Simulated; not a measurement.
A set of 12 reactions (hydrolysis), with CCSD(T)/CBS values in kJ/mol:

```csv
reaction,ΔE
`F[Si](Br)(Br)Br` + H₂O → `O[Si](Br)(Br)Br` + H–F,31.3
`[Cl][Zr]12345678([Cl])([C@H]9[C@@H]1[C@@H]2[C@@H]3[C@H]94)[C@H]1[C@@H]5[C@@H]6[C@@H]7[C@H]18` + H₂O → `[OH][Zr]12345678([Cl])([C@H]9[C@@H]1[C@@H]2[C@@H]3[C@H]94)[C@H]1[C@@H]5[C@@H]6[C@@H]7[C@H]18` + HCl,61.1
`CC(=O)CC(C)C` + H₂O → `CC(C)CO` + `CC=O`,79.2
`C[O][Mo]([NH2])(=[O])=[O]` + H₂O → `[NH2][Mo](=[O])(=[O])[OH]` + CH₃OH,14.2
`[CH3][Zr]12345678([F])([C@H]9[C@@H]1[C@@H]2[C@@H]3[C@H]94)[C@H]1[C@@H]5[C@@H]6[C@@H]7[C@H]18` + H₂O → `[CH3][Zr]12345678([OH])([C@H]9[C@@H]1[C@@H]2[C@@H]3[C@H]94)[C@H]1[C@@H]5[C@@H]6[C@@H]7[C@H]18` + H–F,56.2
`[SiH3][O][Al]([SH])[Br]` + H₂O → `[OH][Al]([SH])[O][SiH3]` + HBr,30.9
`[SiH3][O][Al]([SH])[Br]` + H₂O → `[OH][Al]([Br])[O][SiH3]` + H₂S,-17.9
`CC1=CC(C)=[O+][B-](O)(Cl)O1` + H₂O → `CC1=CC(C)=[O+][B-](O)(O)O1` + HCl,-11.5
`[OH][Ti]12345678([F])([C@H]9[C@@H]1[C@@H]2[C@@H]3[C@H]94)[C@H]1[C@@H]5[C@@H]6[C@@H]7[C@H]18` + H₂O → `[OH][Ti]12345678([OH])([C@H]9[C@@H]1[C@@H]2[C@@H]3[C@H]94)[C@H]1[C@@H]5[C@@H]6[C@@H]7[C@H]18` + H–F,54.2
`[CH3][Zr]12345678([F])([C@H]9[C@@H]1[C@@H]2[C@@H]3[C@H]94)[C@H]1[C@@H]5[C@@H]6[C@@H]7[C@H]18` + H₂O → `[OH][Zr]12345678([F])([C@H]9[C@@H]1[C@@H]2[C@@H]3[C@H]94)[C@H]1[C@@H]5[C@@H]6[C@@H]7[C@H]18` + CH₄,-142.1
`F[Si](Br)(Br)Br` + H₂O → `O[Si](F)(Br)Br` + HBr,-19.7
`[CH3][Zr]12345678([OH])([C@H]9[C@@H]1[C@@H]2[C@@H]3[C@H]94)[C@H]1[C@@H]5[C@@H]6[C@@H]7[C@H]18` + H₂O → `[OH][Zr]12345678([OH])([C@H]9[C@@H]1[C@@H]2[C@@H]3[C@H]94)[C@H]1[C@@H]5[C@@H]6[C@@H]7[C@H]18` + CH₄,-138.7
```

Calculated with an electronic-structure code (gas phase, PBE0-D4/def2-TZVP geometries, no zero-point term in ΔE). CBS: MP2 limit from def2 TZ/QZ plus the TZ coupled-cluster correction, frozen cores. This one scheme is used for every species. DFT in def2-TZVPP. B3LYP here is the variant with VWN-RPA as its local correlation; programs differ in this. Elements past krypton have def2 core potentials. For Br, Mo, Ti, Zr outer-core shells are correlated without core-valence functions, which leaves a few kJ/mol of doubt a bond. Scalar relativity is left out up to krypton. One conformer a species, not always the lowest.

Question: Give the mean, mean absolute and largest difference (level minus CCSD(T)/CBS, kJ/mol) for: r2SCAN-D4, B3LYP-D4, ωB97X-V, PBE, r2SCAN, PBE0, B3LYP, SCS-MP2/def2-TZVPP, CCSD(T)/def2-TZVPP, HF/def2-QZVPP, MP2/def2-QZVPP, SCS-MP2/def2-QZVPP, MP2/CBS(def2), CCSD/CBS(def2). (An estimate is asked.)

Answer: the program gave:
| level | mean | mean absolute | largest |
| --- | --- | --- | --- |
| r2SCAN-D4 | -4.0 | 7.4 | -15.8 |
| B3LYP-D4 | -5.3 | 7.6 | -16.1 |
| ωB97X-V | -4.4 | 7.9 | -13.5 |
| PBE | -3.7 | 7.8 | -14.9 |
| r2SCAN | -4.6 | 8.5 | -17.3 |
| PBE0 | -2.1 | 5.5 | -10.8 |
| B3LYP | -8.4 | 13.5 | -22.0 |
| SCS-MP2/def2-TZVPP | -3.4 | 3.5 | -7.3 |
| CCSD(T)/def2-TZVPP | -3.5 | 3.5 | -8.5 |
| HF/def2-QZVPP | -7.7 | 15.3 | -25.8 |
| MP2/def2-QZVPP | 1.7 | 4.1 | 9.8 |
| SCS-MP2/def2-QZVPP | -1.5 | 2.0 | -5.0 |
| MP2/CBS(def2) | 3.1 | 5.5 | 11.9 |
| CCSD/CBS(def2) | -0.9 | 2.2 | 3.7 |

The largest T1 diagnostic in the set is 0.025, for `[NH2][Mo](=[O])(=[O])[OH]` (customary mark 0.02).

CCSD(T)/CBS is a level of theory with its own doubt, and the functionals carry their triple-zeta basis error, so these figures describe this set and don't rank the functionals.

Wall times of runs on species here (2 to 27 atoms): PBE0-D4/def2-TZVPP single point (28 runs), 0.15 to 12 s each on 2 to 11 threads, plus one NVIDIA H100 GPU for 11 of the runs; B3LYP-D4/def2-TZVPP single point (28 runs), 0.25 to 17 s each on 2 to 11 threads, plus one NVIDIA H100 GPU for 11 of the runs; CCSD(T)/def2-QZVPP single point (7 runs), 0.75 to 87 s each on 2 threads; MP2/def2-QZVPP single point (20 runs), 7 to 36 s each on 2 to 11 threads, plus one NVIDIA H100 GPU for 11 of the runs; PBE0-D4/def2-TZVP relaxation (28 runs), 0.6 to 95 s each on 2 to 11 threads, plus one NVIDIA H100 GPU for 11 of the runs; CCSD(T)/def2-TZVPP single point (28 runs), 0.25 s to 12 min each on 2 to 11 threads, plus one NVIDIA H100 GPU for 11 of the runs. They ran on various AMD EPYC, Arm Neoverse and Intel Xeon processors (where recorded). Some hosts and some GPUs were shared, so the times are rough. The program was a development build.
